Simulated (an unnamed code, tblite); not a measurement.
Cost and result up the ladder for C22H61O20Sn12⁺ (relaxed from a model of [(RSn)12O14(OH)6]2+, R = Et, whose bonding it doesn't keep) (115 atoms). Charge 1, multiplicity 1. Geometry: PBE-D4/def2-SVP.

```xyz
115

Sn    1.057   -3.865   -1.796
Sn    0.339   -0.350   -3.677
Sn   -2.404   -1.803   -2.209
Sn    1.473    2.201   -1.947
Sn   -3.256   -0.281    0.576
Sn    1.960   -2.514    1.235
Sn   -1.289   -2.774    1.466
Sn    3.207   -0.418   -0.938
Sn   -1.731    1.477   -1.751
Sn   -0.703    2.600    1.285
Sn   -0.337   -0.131    3.268
Sn    2.399    1.316    1.799
O    -0.743   -0.503   -1.838
O     0.304   -3.451    0.309
O     2.442   -2.342   -0.831
O     2.124    0.280   -2.591
O    -0.124    1.681   -3.254
O    -2.585   -2.200   -0.064
O    -3.352   -0.023   -1.524
O     2.682    1.557   -0.326
O    -0.163    2.620   -0.764
O    -2.032   -0.926    2.205
O    -2.279    1.518    0.365
O     0.414   -2.009    2.550
O     2.945   -0.665    1.180
O     0.374    0.792    1.511
O     1.113   -2.374   -3.469
O    -1.112   -3.547   -2.261
O    -1.682   -1.105   -4.164
O    -1.239    1.869    3.299
O     1.322    3.218    1.920
O     1.686    0.605    3.748
C     1.046   -0.156   -5.729
C     0.492   -1.205   -6.688
C    -4.171   -2.876   -2.899
C    -4.440   -4.170   -2.136
C     2.409    3.959   -2.787
C     1.369    4.901   -3.389
C    -5.233   -0.315    1.450
C    -5.434   -1.540    2.343
C     3.344   -3.896    2.162
C     4.766   -3.693    1.645
C    -2.069   -4.448    2.595
C    -0.949   -5.242    3.264
C     5.303   -0.370   -1.475
C     5.700    0.968   -2.097
C    -3.021    2.971   -2.656
C    -4.344    3.129   -1.919
C    -1.609    4.561    1.505
C    -1.263    5.251    2.820
C    -0.864   -0.681    5.303
C    -0.564    0.413    6.321
C     4.342    2.045    2.443
C     4.753    3.344    1.757
H     2.049   -2.302   -3.748
H    -1.603   -4.219   -1.746
H    -1.789   -1.689   -4.939
H    -2.166    1.953    3.593
H     1.721    3.997    1.488
H     2.276    0.127    4.360
H     0.774    0.878   -6.020
H     2.151   -0.199   -5.648
H     0.951   -1.113   -7.695
H     0.686   -2.237   -6.329
H    -0.603   -1.094   -6.829
H    -4.988   -2.136   -2.776
H    -4.035   -3.049   -3.986
H    -5.397   -4.633   -2.455
H    -3.649   -4.929   -2.317
H    -4.500   -3.998   -1.041
H     2.996    4.419   -1.966
H     3.130    3.580   -3.539
H     1.859    5.781   -3.857
H     0.763    4.396   -4.168
H     0.664    5.282   -2.622
H    -5.340    0.639    2.005
H    -5.933   -0.284    0.591
H    -6.448   -1.536    2.793
H    -5.331   -2.487    1.773
H    -4.697   -1.568    3.171
H     3.254   -3.730    3.255
H     2.947   -4.908    1.945
H     5.468   -4.406    2.126
H     4.831   -3.852    0.549
H     5.135   -2.668    1.854
H    -2.780   -4.008    3.323
H    -2.658   -5.055    1.878
H    -1.362   -6.092    3.848
H    -0.244   -5.664    2.518
H    -0.358   -4.614    3.960
H     5.855   -0.588   -0.537
H     5.464   -1.226   -2.162
H     6.777    0.973   -2.367
H     5.126    1.176   -3.023
H     5.528    1.814   -1.401
H    -2.406    3.894   -2.670
H    -3.150    2.638   -3.706
H    -4.989    3.884   -2.416
H    -4.901    2.171   -1.895
H    -4.197    3.456   -0.869
H    -1.266    5.129    0.616
H    -2.698    4.386    1.382
H    -1.743    6.250    2.886
H    -1.597    4.659    3.696
H    -0.170    5.394    2.935
H    -1.941   -0.941    5.254
H    -0.304   -1.618    5.498
H    -0.846    0.094    7.346
H     0.512    0.679    6.337
H    -1.116    1.348    6.096
H     4.275    2.150    3.544
H     5.037    1.211    2.220
H     5.777    3.649    2.060
H     4.745    3.245    0.653
H     4.079    4.182    2.028
```

The unnamed code on 11 threads of AMD EPYC 7R13 on a shared host and a whole NVIDIA H100 80GB HBM3; xTB runs through tblite on one thread. Times are rough, summed over both states, and most runs start from the orbitals of an earlier one. PBE0-D4/def2-SVP serves as the yardstick here, not as an exact answer. The other state is a triplet.

In the def2 sets Sn takes a core potential; there is no spin–orbit coupling. The xTB rows come from tblite. Single mean-field runs in def2-SVP are fitted with def2-universal-jkfit. HOMO above LUMO, or a gap near zero within one spin, warns that the state may not be the lowest or that an electron is smeared out.

xTB has no spin-polarisation term.

```csv
level,functions,vertical triplet (eV),difference from PBE0-D4/def2-SVP (eV),remarks
PBE-D4/def2-SVP,1205,3.15,-0.94,gap within one spin near zero (triplet)
GFN1-xTB,398,2.67,-1.41,–
GFN2-xTB,337,2.32,-1.76,–
PBE0-D4/def2-SVP (with forces),1205,4.08,0.00,–
```

Estimate how long each takes.

PBE-D4/def2-SVP 32 s; PBE0-D4/def2-SVP (with forces) 68 s. On shared hardware such times vary by a factor of up to 3.

Wall times with 115 atoms in the input: PBE-D4/def2-SVP single point in the unnamed code (2 runs), 11 to 21 s each on one NVIDIA H100 GPU, with 11 threads; PBE0-D4/def2-SVP single point in the unnamed code (2 runs), 23 to 45 s each on one NVIDIA H100 GPU, with 11 threads. They ran on 11 threads of AMD EPYC 7R13, plus one NVIDIA H100 GPU. Each time covers all that its run computed. The machines were shared with other jobs. The unnamed code was a development build.
